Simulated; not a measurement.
Species: Ba+. Configuration: [Kr] 4d10 5p6 6s1 5d2 (not the ground configuration).

Method: Dirac Kohn-Sham, PBE, spin-unpolarised, spherical densities, point nucleus; open shells fill j = l - 1/2 first; computed with a radial shooting solver on a logarithmic mesh with Libxc functionals.

Energy parts (eV):
part                      energy
total                 -221409.89
kinetic                236364.83
electron-nucleus      -537778.48
Hartree                 85383.20
exchange-correlation    -5379.43

Orbitals (lengths in bohr, moments of r in powers of bohr; r(max) is where P^2 peaks; r(90%) holds 90 % of the orbital's charge):
orbital  occ.  eigenvalue (eV)      <r^2>   <1/r>  r(90%)   r(max)  small-component weight
1s1/2       2        -37244.55  0.0008883   60.71  0.0461  0.01642                4.28e-02
2s1/2       2        -5896.385    0.01415   14.25   0.170  0.09302                9.24e-03
2p1/2       2        -5554.805    0.01041   14.23   0.151  0.07107                9.27e-03
2p3/2       4        -5173.044    0.01168   12.99   0.159  0.07614                8.75e-03
3s1/2       2        -1255.799    0.09730   5.121   0.429   0.2665                2.79e-03
3p1/2       2        -1112.497    0.09211   5.033   0.423   0.2531                2.73e-03
3p3/2       4        -1038.700    0.09984   4.724   0.440   0.2642                2.59e-03
3d3/2       4        -787.4033    0.08260   4.585   0.415   0.2133                2.47e-03
3d5/2       6        -771.6741    0.08481   4.506   0.420   0.2165                2.43e-03
4s1/2       2        -257.4589     0.5117   2.104   0.968   0.6253                8.42e-04
4p1/2       2        -205.3377     0.5511   1.999    1.01   0.6374                7.78e-04
4p3/2       4        -189.9248     0.5943   1.899    1.05   0.6614                7.33e-04
4d3/2       4        -104.7198     0.7261   1.676    1.19   0.6903                5.94e-04
4d5/2       6        -102.0859     0.7438   1.652    1.20   0.6983                5.82e-04
5s1/2       0         -44.3828      2.867  0.8303    2.29    1.453                1.89e-04
5p1/2       2         -30.2600      3.612  0.7348    2.59    1.591                1.52e-04
5p3/2       4         -27.9464      3.918  0.7009    2.70    1.654                1.41e-04
5d3/2       2          -9.5624      8.380  0.4824    4.09    2.183                6.98e-05
5d5/2       0          -9.3438      8.626  0.4751    4.15    2.212                6.80e-05
6s1/2       1          -8.5974      18.01  0.3178    5.76    3.593                3.41e-05
6p1/2       0          -5.7363      26.50  0.2598    7.03    4.299                2.31e-05
6p3/2       0          -5.4507      28.48  0.2498    7.28    4.469                2.16e-05

The highest occupied level is 6s1/2 at -8.597 eV. The configuration is held as typed, so some empty levels lie below it. Summed over all electrons, <r^2> = 71.25 bohr^2, which gives a Langevin (diamagnetic) susceptibility term of -56.4 x 10^-6 cm^3/mol. The density falls to 0.001 e/bohr^3 at r = 4.91 bohr.

Timing: the run behind this took 0.15 s on one thread (processor not recorded).
